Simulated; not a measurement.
Nd4+, 56 electrons, occupied as [Xe] 4f1.75 6s0.25 (fractional occupations, a model configuration). Method: scalar-relativistic Kohn-Sham, OLYP, spin-polarised, spherical densities, finite nucleus; open shells are filled with parallel spins first (spin-orbit coupling, left out, can overturn this in heavy ions); Fermi nuclear charge, rms radius 4.9123 fm; computed with a radial shooting solver on a logarithmic mesh with Libxc functionals.

X-ray form factor f0, the Fourier transform of the density (f0(0) = 56):

| sin(theta)/lambda (1/angstrom) | f0 (electrons) |
|---|---|
| 0.05 | 55.358 |
| 0.1 | 53.570 |
| 0.15 | 50.972 |
| 0.2 | 47.950 |
| 0.25 | 44.825 |
| 0.3 | 41.821 |
| 0.4 | 36.573 |
| 0.5 | 32.374 |
| 0.6 | 28.923 |
| 0.8 | 23.450 |
| 1 | 19.591 |
| 1.25 | 16.492 |
| 1.5 | 14.280 |
| 2 | 10.475 |

The run behind this took 0.33 s (wall time) on one thread (processor not recorded).
